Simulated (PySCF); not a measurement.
**Frontier orbitals and the lowest excitations**

C₆HF₅.
Cartesian coordinates in Å at the PBE0-D3(BJ)/def2-SVP level; atoms count from 1:
```
atom  x, y, z in Å
F1    -1.0383    2.3855   -0.7736
C2    -0.5491    1.2172   -0.3913
C3    -1.3727    0.2749    0.2103
C4    -0.8334   -0.9429    0.6034
F5    -1.5962   -1.8584    1.1788
C6     0.5166   -1.2275    0.4033
F7     1.0274   -2.3868    0.7765
C8     1.3309   -0.2698   -0.2015
F9     2.6103   -0.5233   -0.3947
C10    0.8038    0.9573   -0.6030
F11    1.5857    1.8546   -1.1756
H12   -2.4296    0.4881    0.3713
```

The calculation used TDDFT CAM-B3LYP/def2-SVPD, vertical, gas phase, core orbitals frozen in the response (PySCF).

Kohn–Sham orbitals with the atoms that hold most of them (Löwdin shares over 4%, at most four atoms; ? is withheld):

```tsv
orbital	ε (eV)	atoms
HOMO-3	-12.95	F9 13%, F1 12%, F5 12%, F7 11%
HOMO-2	-12.20	C3 14%, C4 10%, C2 10%, F1 10%
HOMO-1	-9.41	C3 24%, C8 21%, F9 10%, C10 8%
HOMO	-9.05	?
LUMO	-0.13	?
LUMO+1	0.23	C2 18%, C4 18%, C6 17%, C10 17%
LUMO+2	0.36	C8 18%, C6 15%, C10 15%, F9 8%
```

Q: Which atoms hold the LUMO, and with what shares?

A: C3 (bonded to 2 C and H) 22%; C8 (bonded to 2 C and F) 21%; C4 (bonded to 2 C and F) 12%; C2 (bonded to 2 C and F) 12%.

Q: Which atoms hold the HOMO, and with what shares?

A: C6 (bonded to 2 C and F) 16%; C10 (bonded to 2 C and F) 16%; C2 (bonded to 2 C and F) 16%; C4 (bonded to 2 C and F) 16%.

Q: The HOMO–LUMO gap is 8.92 eV. Where does the response calculation put the lowest singlet, and from which orbitals?

A: S1 is at 5.37 eV (f = 0.013), 3.55 eV below the gap, made of HOMO→LUMO (67%), HOMO-1→LUMO+1 (32%). 

Next come S2 at 6.03 eV (f 0.0000), HOMO→LUMO+2 (94%); S3 at 6.21 eV (f 0.0001), HOMO-1→LUMO (52%), HOMO→LUMO+1 (47%); S4 at 6.33 eV (f 0.0017), HOMO-1→LUMO+2 (94%); S5 at 7.13 eV (f 0.605), HOMO→LUMO+1 (51%), HOMO-1→LUMO (46%).

Cost: the TDDFT CAM-B3LYP/def2-SVPD run behind this (12 atoms in its input) took 31 s on 2 threads of AMD EPYC 7R13, with a peak memory of 1.4 GiB. The host was shared, so the time is rough.
